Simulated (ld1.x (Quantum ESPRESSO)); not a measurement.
LDA (PZ) TM dataset for Cf, non-relativistic all-electron reference.

* Element: Cf (Z = 98)
* Generator: ld1.x (Quantum ESPRESSO) 7.5
* Type: norm-conserving Troullier–Martins (Kleinman–Bylander form)
* Functional: LDA (PZ)
* Relativity: non-relativistic
* Frozen core: [Xe] 4f14 5d10 5f9
* Valence charge: 11
* Reference configuration: 6s2 6p6 6d1 7s2 7p0
* Partial waves: 6p (bound): rc 2.70 bohr; 6d (bound): rc 3.45 bohr; 6s (bound): rc 2.55 bohr
* Local potential: the s channel
* Core correction: Bessel-smoothed model core, default radius (core density twice the valence density)

Occupied shells without a wave of their own: 7s. They enter only through the test configuration that unscreens the potential, and ld1.x also counts them in the model core charge.

Poles of the logarithmic derivatives, all-electron (AE) and pseudo (PS). s: poles at -3.0, 1.1 (AE) and -2.9, 0.5, 3.8 (PS) Ry. p: poles at -1.8, 1.8 (AE) and -1.6, -0.6, 3.6 (PS) Ry. d: poles at 0.0, 3.3 (AE) and 0.2, 3.4 (PS) Ry. Test radius 3.75 bohr.

- Configuration tests: 2 of 9 tests not solved or not reliable; not counted: 6s2 6p6 6d1 7s0 7p2 (solver errors, printed error -24.8 eV); 6s2 6p6 6d1 7s1 7p1 (solver errors, printed error -13.1 eV)

A Bessel basis up to 400 Ry misses an occupied level by 0.11 Ry, so cutoffs and ghosts were not judged. The potential misses its own reference levels by up to 2.6 eV, so it is not fit for use. ld1.x takes every shell without a wave as core, so the model core holds the 7s electrons as well and exchange and correlation see them twice. This cancels in the reference configuration, but the file is broken for other ones, and its errors say nothing about a proper core correction.

Time and hardware: the calculation behind this took 2.6 s of wall time on one thread (processor not recorded).
